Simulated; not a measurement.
`[CH3][In]([NH2])[OH]` + H₂Te → `[CH3][In]([NH2])[TeH]` + H₂O  (ligand exchange at the In–O bond)

Isolated molecules relaxed with PBE0-D4/def2-TZVP; ΔE leaves out vibrations. CBS: MP2 limit from def2 TZ/QZ plus the TZ coupled-cluster correction, frozen cores. This one scheme is used for every species. Functionals use def2-TZVPP. B3LYP here is the variant with VWN-RPA as its local correlation; programs differ in this. def2 core potentials past Kr. For In, Te outer-core shells are correlated without core-valence functions, which leaves a few kJ/mol of doubt a bond. Each species was taken in one conformer, which may not be the lowest.

`[CH3][In]([NH2])[OH]`:

```xyz
10

C     0.140    1.849   -0.479
In    0.192   -0.212    0.049
N    -1.305   -1.555    0.244
O     1.989   -1.062    0.248
H     1.132    2.158   -0.807
H    -0.579    2.017   -1.281
H    -0.154    2.447    0.384
H    -1.126   -2.409    0.751
H    -2.237   -1.231    0.454
H     1.949   -2.002    0.436
```

H₂Te:

```xyz
3

Te    0.425   -0.255    0.599
H     0.226    1.208   -0.152
H    -0.651   -0.953   -0.447
```

`[CH3][In]([NH2])[TeH]`:

```xyz
10

C     0.621    0.610   -1.489
In   -0.152   -0.211    0.331
N    -0.871    0.945    1.820
Te   -0.451   -2.854    0.803
H     0.050    0.226   -2.334
H     0.556    1.698   -1.472
H     1.664    0.312   -1.609
H    -1.026    0.561    2.739
H    -0.590    1.911    1.893
H     0.199   -3.200   -0.682
```

H₂O:

```xyz
3

O    -0.271    0.014    0.279
H     0.105   -0.768   -0.131
H     0.167    0.754   -0.148
```

| species | B3LYP energy (Eh) |
| --- | --- |
| `[CH3][In]([NH2])[OH]` | -362.00237 |
| H₂Te | -269.30622 |
| `[CH3][In]([NH2])[TeH]` | -554.87612 |
| H₂O | -76.46667 |

**Question.** Work out ΔE.

**Answer.** ΔE = (-554.87612) + (-76.46667) − (-362.00237) − (-269.30622) = -0.03420 Eh = -0.93 eV. CCSD(T)/CBS gives -1.06 eV.

**Question.** What do rigid-rotor, harmonic-oscillator terms from PBE0-D4/def2-TZVP frequencies (298.15 K, 1 bar) make of the CCSD(T)/CBS value? (An estimate is asked.)

**Answer.** The program gave: ΔZPE = +0.09 eV, ΔH = -0.94 eV, ΔS = -8 J/(mol·K), ΔG = -0.92 eV. Modes under 50 cm⁻¹ make the entropy rough.

Largest T1 diagnostic among the species: 0.015.

From r2SCAN to r2SCAN0 (25 % exact exchange), in def2-TZVPP and without D4, ΔE moves by −0.09 eV. At CCSD(T), def2-SVP lies +0.05 eV from the extrapolated value and def2-TZVPP +0.07 eV.

Wall times of runs on species here (3 to 10 atoms): PBE0-D4/def2-TZVPP single point (4 runs), 0.2 to 9 s each on 2 to 4 threads; CCSD(T)/def2-SVP single point (4 runs), 0.15 to 10 s each on 2 to 4 threads, plus one NVIDIA H100 GPU for one of the runs; CCSD(T)/def2-TZVPP single point (4 runs), 0.3 s to 1.7 min each on 2 to 4 threads, plus one NVIDIA H100 GPU for one of the runs; PBE0-D4/def2-TZVP relaxation (4 runs), 0.8 to 85 s each on 2 to 4 threads, plus one NVIDIA H100 GPU for one of the runs; PBE0-D4/def2-TZVP vibrational analysis (4 runs), 0.8 s to 2.3 min each on 2 to 4 threads, plus one NVIDIA H100 GPU for one of the runs. They ran on AMD EPYC 7R13 or Arm Neoverse V2 (where recorded). Some hosts and some GPUs were shared with other jobs. The program was a development build.
